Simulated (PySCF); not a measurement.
Compound: cis-Pd(CN)2(CNMe)2, C6H6N4Pd (singlet state).
Bonds: Pd1–C2, Pd1–C4, Pd1–C6, Pd1–C12, C2–N3, C4–N5, C6–N7, N7–C8, C12–N13, N13–C14. Hydrogens: H9, H10, H11 on C8; H15, H16, H17 on C14.

Computed by this run: PySCF, PBE0-D3(BJ)/def2-SVP geometry optimisation, gas phase, def2 core potentials past Kr; density fitting, grid level 1; the optimiser is geomeTRIC in internal coordinates, started from a GFN2-xTB structure with every atom displaced at random (about 0.03 Å).

Step 2: E = -15734.0184 eV
```
atom  x, y, z in Å  |  force x, y, z in eV/Å
Pd1     0.6810    0.6439   -0.0449   -0.279   0.892  -0.056
C2      2.6326    0.7267   -0.1346    0.199  -0.265   0.022
N3      3.7912    0.6363   -0.1949   -0.070   0.074   0.004
C4      0.7094    2.6418   -0.0815   -0.406  -0.251  -0.006
N5      0.4988    3.7867   -0.1023    0.182  -0.100   0.008
C6     -1.3289    0.9093    0.0104    0.374   0.104   0.077
N7     -2.3953    1.3661    0.0560    0.161  -0.239  -0.110
C8     -3.6478    1.9890    0.1005   -0.477  -0.178   0.487
H9     -3.5296    3.0789    0.1716    0.058   0.020  -0.226
H10    -4.1925    1.6552    1.0009    0.121   0.019  -0.033
H11    -4.2606    1.6900   -0.7610    0.125   0.183  -0.155
C12     0.9506   -1.2998   -0.0172    0.083  -0.155  -0.101
N13     1.3745   -2.3804   -0.0340   -0.117  -0.114   0.173
C14     2.0268   -3.6260    0.0182    0.339   0.210  -0.213
H15     3.1118   -3.4480   -0.0464   -0.013   0.007   0.058
H16     1.7413   -4.2386   -0.8469   -0.155  -0.106   0.089
H17     1.8083   -4.1316    0.9664   -0.124  -0.099  -0.017
```

Step 3: E = -15734.0771 eV
```
atom  x, y, z in Å  |  force x, y, z in eV/Å
Pd1     0.7099    0.7090   -0.0472   -0.035   0.121  -0.044
C2      2.6708    0.7590   -0.1385    0.442  -0.133  -0.002
N3      3.8312    0.6635   -0.1995   -0.342   0.061   0.019
C4      0.7088    2.6773   -0.0842   -0.238   0.165  -0.012
N5      0.5185    3.8256   -0.1038    0.129  -0.091   0.005
C6     -1.2702    0.9378    0.0163   -0.089   0.210   0.072
N7     -2.3583    1.3440    0.0623    0.187  -0.277  -0.023
C8     -3.6391    1.9187    0.1127   -0.048  -0.026   0.070
H9     -3.5384    3.0127    0.1525   -0.029   0.006  -0.076
H10    -4.1689    1.5749    1.0116    0.016  -0.013   0.042
H11    -4.2180    1.6153   -0.7705    0.011   0.083  -0.044
C12     0.9660   -1.2524   -0.0181    0.212  -0.495  -0.074
N13     1.3567   -2.3497   -0.0263   -0.224   0.403   0.110
C14     1.9715   -3.6139    0.0164    0.125   0.013  -0.081
H15     3.0620   -3.4790   -0.0448   -0.014   0.009   0.023
H16     1.6454   -4.2230   -0.8387   -0.060  -0.016   0.059
H17     1.7238   -4.1203    0.9601   -0.041  -0.024  -0.044
```

Question: Estimate the geometry and energy of step 4. (The exact step hangs on the optimiser's Hessian estimate; all steps are aligned on step 3, rigid shifts and turns removed.)

Answer: E = -15734.0992 eV, largest force 0.341 eV/Å
```
atom  x, y, z in Å  |  force x, y, z in eV/Å
Pd1     0.7584    0.7781   -0.0512    0.123  -0.144  -0.034
C2      2.7301    0.8051   -0.1422    0.150  -0.019  -0.001
N3      3.8891    0.7096   -0.2021   -0.173   0.021   0.012
C4      0.7416    2.7462   -0.0907   -0.084   0.049  -0.006
N5      0.5850    3.8987   -0.1101    0.057  -0.013   0.001
C6     -1.2102    0.9725    0.0201   -0.109   0.157   0.047
N7     -2.3198    1.3129    0.0658   -0.010  -0.139   0.005
C8     -3.6312    1.8239    0.1196    0.128   0.049  -0.091
H9     -3.5802    2.9224    0.1393   -0.025  -0.004   0.036
H10    -4.1386    1.4587    1.0221   -0.025  -0.004   0.011
H11    -4.1878    1.5084   -0.7739   -0.026  -0.028   0.023
C12     0.9926   -1.1993   -0.0191    0.125  -0.214  -0.040
N13     1.3356   -2.3111   -0.0163   -0.116   0.315   0.057
C14     1.8912   -3.6028    0.0172   -0.046  -0.061   0.001
H15     2.9862   -3.5243   -0.0424    0.002  -0.003  -0.006
H16     1.5186   -4.1953   -0.8309    0.015   0.022   0.005
H17     1.6109   -4.1045    0.9551    0.015   0.017  -0.021
```

The energy changes by -0.0221 eV. The first-order estimate −F·Δx gives -0.0353 eV and the mean of the old and new forces, exact on a quadratic surface, -0.0217 eV. The step makes an angle of 85° with the force vector and moves no atom by more than 0.130 Å.

The cost below is that of the whole optimisation. Hardware: an AMD EPYC 7R43 with one thread, shared host with 256 logical CPUs at a one-minute load of 80. Cost: 3.9 min, 0.95 GiB resident at most.
